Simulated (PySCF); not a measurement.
Match the calculated data to a structure.

- NMR, other nuclei: isotropic shieldings of nuclei other than C and H, by class: 297 (2 F) ppm [GIAO PBE0/pcSseg-1]
- 1H NMR: chemical shifts (computed TMS as zero) by class: 1.77 (2 H), 1.62 (3 H), 1.59 (2 H), 1.02 (3 H) ppm [GIAO PBE0/pcSseg-1]
- Dipole: 2.25 D [PBE0/def2-SVPD]
- 13C NMR: chemical shifts (computed TMS as zero) by class: 128.3 (1 C), 45.5 (1 C), 27.9 (1 C), 18.7 (1 C), 16.2 (1 C) ppm [GIAO PBE0/pcSseg-1]
- Rotational structure: rotational constants A, B, C: 4.665, 1.459, 1.431 GHz [GFN2-xTB]
- Triplet: lowest triplet excitation (Tamm–Dancoff): 8.53 eV [TDA PBE0/def2-SVPD]
- UV, first state: lowest singlet excitation: 8.65 eV (143 nm, f = 0.017) [TDDFT PBE0/def2-SVPD]
- Polarisability: 63.8 au [PBE0/def2-SVPD]

The electronic properties come from PySCF, for the isolated species, density fitting. Levels stand in brackets. Geometry: GFN2-xTB, one conformer, isolated molecule. NMR values are class means; diastereotopic atoms form classes of their own.

Question: Which candidate is it?
A. `CC(C)(F)C(F)(F)F`
B. `C#C/C(F)=C\CC`
C. `CC(C)CC(F)F`
D. `CCCC(C)(F)F`

Answer: D. It is `CCCC(C)(F)F`. Numbering: `[CH3:1][CH2:2][CH2:3][C:4]([CH3:5])([F:6])[F:7]`. Its formula, C5H10F2, gives 0 degrees of unsaturation, so no ring and no π bond. 5 carbons fall into 5 classes; from least to most shielded: CF2 carbon [C4] (128.3 ppm), chain CH2 carbon [C3] (45.5 ppm), methyl carbon [C5] (27.9 ppm), chain CH2 carbon [C2] (18.7 ppm), methyl carbon [C1] (16.2 ppm). Hydrogen classes from least to most shielded: 2 H on a chain CH2 carbon, C2 (1.77 ppm), 3 H on a methyl carbon, C5 (1.62 ppm, a mean of values up to 0.5 ppm apart in this geometry), 2 H on a chain CH2 carbon, C3 (1.59 ppm), 3 H on a methyl carbon, C1 (1.02 ppm, a mean of values up to 0.5 ppm apart in this geometry). The other shieldings belong to: 297 ppm, fluorine of a CF2 group [F6/F7]. The optimised geometry has point group Cs and is an asymmetric top.

The others, at the same levels:
- `CC(C)CC(F)F` fails: it has 4 carbon classes against 5; its computed 13C shifts are 122.4 (1 C), 47.6 (1 C), 27.1 (1 C), 24.3 (2 C) ppm, 1H shifts are 6.23 (1 H), 1.79 (1 H), 1.63 (2 H), 1.00 (6 H) ppm and smallest rotational constant is 1.307 GHz (against 1.431 GHz).
- `C#C/C(F)=C\CC` fails: it has 7 hydrogens where the 1H data count 10; its computed 13C shifts are 150.7 (1 C), 131.6 (1 C), 94.7 (1 C), 78.5 (1 C), 26.1 (1 C), 16.7 (1 C) ppm, 1H shifts are 6.02 (1 H), 3.06 (1 H), 2.34 (2 H), 1.09 (3 H) ppm and rotational constant A is 3.807 GHz (against 4.665 GHz).
- `CC(C)(F)C(F)(F)F` fails: it has 6 hydrogens where the 1H data count 10; its computed 13C shifts are 133.9 (1 C), 96.1 (1 C), 23.1 (2 C) ppm, 1H shifts are 1.59 (6 H) ppm and rotational constant A is 2.616 GHz (against 4.665 GHz).

Each candidate is one conformer, not necessarily the lowest. Dipoles, sizes and rotational constants follow the conformer. The torsions of the flexible species, by atom-mapped SMILES:
- `[CH3:1][CH2:2][CH2:3][C:4]([CH3:5])([F:6])[F:7]`: C1–C2–C3–C4 180°, C2–C3–C4–C5 -179°
- `[CH3:1][CH:2]([CH3:3])[CH2:4][CH:5]([F:6])[F:7]`: C1–C2–C4–C5 174°, C2–C4–C5–F6 -60°
- `[CH:1]#[C:2]/[C:3]([F:4])=[CH:5]\[CH2:6][CH3:7]`: C3–C5–C6–C7 116°
- `[CH3:1][C:2]([CH3:3])([F:4])[C:5]([F:6])([F:7])[F:8]`: C1–C2–C5–F6 57°

Timing: 8 timed runs behind this (inputs of 14 to 17 atoms) took 19 s to 2 min of wall time each (median 36 s), on one thread of various Arm Neoverse and Intel Xeon processors. Of these: PBE0/pcSseg-1 NMR shielding (4 runs, 14 to 17 atoms), 19 to 39 s each; TDDFT PBE0/def2-SVPD (2 runs, 17 atoms), 37 to 44 s each. This isn't a like-for-like benchmark. The hosts were shared with other jobs.
